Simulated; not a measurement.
Gas-phase reaction 2 R1 → P1, each structure at its B3LYP-D3(BJ)/def2-TZVP stationary point, reached from a drawn start (curvature not checked).
P1, Cl4 (SMILES ClCl.ClCl) (charge 0, multiplicity 1, Z-matrix in Å and degrees):
```
Cl
Cl 1 2.0148
Cl 1 3.5898 2 163.71
Cl 3 2.0138 1 73.71 2 180.00
```
R1: Cl2 (SMILES ClCl), charge 0, multiplicity 1.

P less R. No zero-point or thermal terms. One arrangement of each flexible species, with no search for the lowest. No counterpoise correction.

Cores are frozen in the correlated methods.

Codes used: unnamed code (Gaussian basis) for Hartree–Fock, density functionals and correlated methods. All values are computed, each at the level named.

Question: Estimate the reaction energy that BLYP/def2-TZVPPD returns for this input.

Answer: 2 kJ/mol

Question: Estimate the reaction energy that CCSD/aug-cc-pV(Q+d)Z returns for this input.

Answer: -4 kJ/mol

Question: What is the computed reaction energy (BHLYP/def2-TZVPPD)?

Answer: 0 kJ/mol

The program is an electronic-structure code.
